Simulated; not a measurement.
The rubidium ion Rb+, configuration [Kr] (the NIST ground configuration). All-electron calculation, scalar-relativistic Kohn-Sham, r2SCAN, spin-polarised, spherical densities, finite nucleus; meta-GGA in the generalised Kohn-Sham scheme; Fermi nuclear charge, rms radius 4.2036 fm. Program: a radial shooting solver on a logarithmic mesh with Libxc functionals.

Normalised radial functions P(r) = r R(r), r in bohr:

r	3p	4s	4p
0.001361	0.0014	0.0301	0.0004
0.001772	0.0023	0.0381	0.0007
0.002308	0.0037	0.0482	0.0012
0.003005	0.0060	0.0605	0.0019
0.003913	0.0097	0.0752	0.0030
0.005095	0.0157	0.0925	0.0049
0.006634	0.0253	0.1121	0.0079
0.008708	0.0411	0.1337	0.0129
0.01134	0.0652	0.1541	0.0204
0.01476	0.1022	0.1706	0.0320
0.01923	0.1574	0.1779	0.0492
0.02503	0.2367	0.1689	0.0739
0.0326	0.3446	0.1350	0.1075
0.04245	0.4803	0.0692	0.1497
0.05527	0.6316	-0.0297	0.1962
0.07197	0.7653	-0.1494	0.2364
0.09371	0.8223	-0.2569	0.2511
0.122	0.7229	-0.2995	0.2145
0.1589	0.3982	-0.2228	0.1052
0.2086	-0.1712	-0.0033	-0.0792
0.2716	-0.8272	0.2762	-0.2775
0.3536	-1.3481	0.4643	-0.3988
0.4605	-1.5111	0.4005	-0.3455
0.5996	-1.2748	0.0493	-0.0887
0.7807	-0.8158	-0.4421	0.2936
1.017	-0.3858	-0.8344	0.6538
1.324	-0.1307	-0.9392	0.8388
1.724	-0.0295	-0.7562	0.7916
2.245	-0.0040	-0.4485	0.5757
2.923	-0.0003	-0.1925	0.3201
3.806	0.0000	-0.0555	0.1305
4.955	0.0000	-0.0096	0.0367

3p: eigenvalue -235.39 eV, 1 radial node at r = 0.194 bohr, <r> = 0.518 bohr, 90 % of the charge inside 0.787 bohr. 4s: eigenvalue -38.708 eV, 3 radial nodes at r = 0.0515, 0.209, 0.617 bohr, <r> = 1.46 bohr, 90 % of the charge inside 2.16 bohr. 4p: eigenvalue -22.167 eV, 2 radial nodes at r = 0.187, 0.640 bohr, <r> = 1.71 bohr, 90 % of the charge inside 2.58 bohr.

The calculation behind this took 0.21 s (wall time) on one thread (processor not recorded).
